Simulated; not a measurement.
A made-up structure of CH5BOSi, singlet:

```json
{"atom": "B1", "x (Å)": "1.5502", "y (Å)": "-0.6227", "z (Å)": "-0.7113"}
{"atom": "C2", "x (Å)": "0.3863", "y (Å)": "-0.1596", "z (Å)": "-0.1759"}
{"atom": "O3", "x (Å)": "-0.1079", "y (Å)": "1.2563", "z (Å)": "-0.3102"}
{"atom": "Si4", "x (Å)": "-0.7175", "y (Å)": "-1.1373", "z (Å)": "0.7520"}
{"atom": "H5", "x (Å)": "0.4136", "y (Å)": "1.9075", "z (Å)": "-0.8050"}
{"atom": "H6", "x (Å)": "-0.9480", "y (Å)": "1.5184", "z (Å)": "0.0977"}
{"atom": "H7", "x (Å)": "2.0537", "y (Å)": "0.2523", "z (Å)": "-1.2620"}
{"atom": "H8", "x (Å)": "-0.5360", "y (Å)": "-2.5732", "z (Å)": "1.0728"}
{"atom": "H9", "x (Å)": "-1.9432", "y (Å)": "-0.5178", "z (Å)": "1.2771"}
```

It is relaxed with PBE-D4/def2-SVP and then PBE0-D4/def2-TZVP. Atoms count as bonded within 1.22 times the sum of their covalent radii (H–H: 0.88 Å). The end point is not checked to be a true minimum.

Problem. Does its bonding change? (Judge from chemistry; the calculation decides.)

Solution. By the calculation: Yes. Formed: O3–Si4; broken: C2–O3.

Where it ends: The first stage lowers the energy by 4.87 eV in 34 steps. It ends as CH₅BOSi ([BH][C][SiH2][OH2]):
```xyz
9
angstrom
B 2.1702 -0.4767 -0.6735
C 0.9737 -0.5834 -0.0828
O -1.2638 0.9267 -0.3466
Si -0.5848 -0.6174 0.6127
H -0.3943 1.0611 -0.7968
H -1.4561 1.7052 0.1946
H 3.2173 -0.3727 -1.1999
H -1.6338 -1.5972 0.2404
H -0.8771 -0.1218 1.9870
```

Labels in which every atom is bracketed show which atoms are joined, not bond orders.

For scale, one of the runs: PBE0-D4/def2-TZVP relaxation, 160 basis functions, launched by `dft run in.yaml --threads 2 --pin off --events-out ev --progress --plain --max-ram 4352MiB`. The run took about 28 s on 2 CPU threads of an AMD EPYC 7R43 (shared host).
